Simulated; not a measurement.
```yaml
crystal:
  periodic: [false, false, false]
  atoms:
    - {symbol: C, position_ang: [0.424693, -2.202710, -0.023818]}
    - {symbol: N, position_ang: [0.051330, -0.478951, -0.000882]}
    - {symbol: W, position_ang: [-0.366839, 1.602790, 0.024289]}
    - {symbol: F, position_ang: [-2.694404, 1.734675, 0.222489]}
    - {symbol: Cl, position_ang: [-0.805078, 2.238227, -2.749755]}
    - {symbol: Cl, position_ang: [-0.328643, 2.265606, 2.826074]}
    - {symbol: Cl, position_ang: [2.260476, 2.740540, -0.206230]}
    - {symbol: H, position_ang: [-0.217337, -2.800300, -1.072162]}
    - {symbol: H, position_ang: [0.006860, -2.780869, 1.142198]}
    - {symbol: H, position_ang: [1.772819, -2.383008, -0.158579]}
basis:
  gaussian: {orbitals: def2-TZVPD, fitting: {mean_field: cc-pVTZ-jkfit}}
total_charge: -1
magnetization: {spin_polarized: true, initial_magnetization: 1}
hamiltonian: {xc: {name: wB97}}
```

```sh
$ dft run in.yaml --threads 2 --pin off --events-out ev --progress --plain --max-ram 32768MiB --backend cuda --devices 0, --max-vram 18GiB
```

How does the program answer? (An estimate is asked.)

The calculation gave: The input was rejected before any iteration.
```
Functional definition: wB97
Error: <dir> the basis set cc-pVTZ-JKFIT has no functions for W
```
